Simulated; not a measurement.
Consider the ligand exchange at a B–C bond: `C=C(F)BS` + CH₃SH → `CSBS` + `C=CF`.

Isolated molecules relaxed with PBE0-D4/def2-TZVP; ΔE leaves out vibrations. CCSD(T)/CBS adds triple-zeta CCSD(T) − MP2 to the extrapolated MP2 energy (def2 sets, frozen cores). This one scheme is used for every species. Functionals use def2-TZVPP. B3LYP here is the variant with VWN-RPA as its local correlation; programs differ in this. Each species was taken in one conformer, which may not be the lowest.

Task: Is it downhill or uphill in electronic energy at CCSD(T)/CBS, and by how much? (Estimate.)

Result: The calculation gave: Downhill: ΔE = -56.0 kJ/mol.

Task: What do these levels give: PBE-D4, B3LYP-D4, r2SCANh-D4, BHLYP-D4, PBE, revPBE, B3LYP, MP2/def2-SVP, HF/def2-TZVPP, CCSD/def2-TZVPP, SCS-MP2/def2-QZVPP, MP2/CBS(def2)? (Estimate.)

Result: The calculation gave: PBE-D4 -58.2, B3LYP-D4 -53.2, r2SCANh-D4 -57.7, BHLYP-D4 -53.0, PBE -57.6, revPBE -57.9, B3LYP -52.0, MP2/def2-SVP -61.7, HF/def2-TZVPP -49.7, CCSD/def2-TZVPP -53.5, SCS-MP2/def2-QZVPP -56.8, MP2/CBS(def2) -60.9 kJ/mol.

Largest T1 diagnostic among the species: 0.014.

Leaving LDA and LC-ωPBE aside and taking each functional with its dispersion term where it has one, the values, not all of them listed here, spread over 7.1 kJ/mol, from PBE-QIDH to CAM-B3LYP-D4. In def2-TZVPP, CCSD(T) changes the Hartree–Fock value by −5.3 kJ/mol (the triples alone add −1.5 kJ/mol) and MP2 changes it by −10.2 kJ/mol.

Wall times of runs on species here (6 to 9 atoms): PBE-D4/def2-TZVPP single point (4 runs), 0.4 to 7.5 s each on 2 to 4 threads; CCSD(T)/def2-SVP single point (4 runs), 0.2 to 7 s each on 2 to 4 threads; CCSD(T)/def2-QZVPP single point, 14 s on 4 threads; PBE0-D4/def2-TZVP vibrational analysis (4 runs), 7.5 s to 3.9 min each on 2 to 4 threads. They ran on various Arm Neoverse and Intel Xeon processors (where recorded). Some hosts were shared, and the program was a development build.
